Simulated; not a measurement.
`C[CH2][Zn][F]` and `[F][Zn][CH2][SeH]` differ in one atom or group.

PBE0-D4/def2-TZVP geometries, multiplicity 1. Each molecule was computed in one conformer, which needn't be the lowest.

Scalar relativity is left out up to krypton. Spin–orbit coupling is left out; it splits and shifts lone-pair levels of the heavy atoms by tenths of an eV.

| property | `C[CH2][Zn][F]` |
| --- | --- |
| HOMO–LUMO gap (PBE0/def2-TZVPP) / eV | 7.57 |
| HOMO energy (B3LYP/def2-TZVPP) / eV | -7.92 |
| LUMO energy (ωB97M-V/def2-TZVPP) / eV | 1.02 |
| LUMO energy (PBE0/def2-TZVPP) / eV | -0.49 |
| LUMO energy (B3LYP/def2-TZVPP) / eV | -0.82 |
| zero-point energy (PBE0-D4/def2-TZVP) / kJ/mol | 175.1 |

Problem. What does the change do to each property? (Best estimate.)

Solution. The program gave:
| property | `[F][Zn][CH2][SeH]` | shift |
| --- | --- | --- |
| HOMO–LUMO gap (PBE0/def2-TZVPP) / eV | 5.78 | -1.79 |
| HOMO energy (B3LYP/def2-TZVPP) / eV | -6.55 | 1.37 |
| LUMO energy (ωB97M-V/def2-TZVPP) / eV | 0.60 | -0.42 |
| LUMO energy (PBE0/def2-TZVPP) / eV | -0.99 | -0.50 |
| LUMO energy (B3LYP/def2-TZVPP) / eV | -1.32 | -0.50 |
| zero-point energy (PBE0-D4/def2-TZVP) / kJ/mol | 96.1 | -79.0 |

With PBE0 the HOMO rises by 1.29 eV and the LUMO falls by 0.50 eV, so the gap narrows by about 1.79 eV. PBE moves the HOMO by 1.34 eV and ωB97M-V by 1.31 eV. The zero-point energy changes by -79.0 kJ/mol with -6 modes.

B3LYP here is the variant with VWN-RPA as its local correlation; programs differ in this.

Positive LUMOs are unbound, so they and the gaps depend on the basis.

Wall-clock times of runs on species here (7 to 9 atoms): PBE0-D4/def2-TZVPP single point (2 runs), 2.8 to 3.1 s each; B97M-V/def2-TZVPP single point (2 runs), 6 to 8.5 s each; wB97M-V/def2-TZVPP single point (2 runs), 10 to 11 s each; PBE0-D4/def2-TZVP relaxation (2 runs), 16 to 33 s each; PBE0-D4/def2-TZVP vibrational analysis (2 runs), 99 s to 2.5 min each. They ran on 4 threads of Arm Neoverse V1 (where recorded). Some hosts were shared with other jobs. The program was a development build.
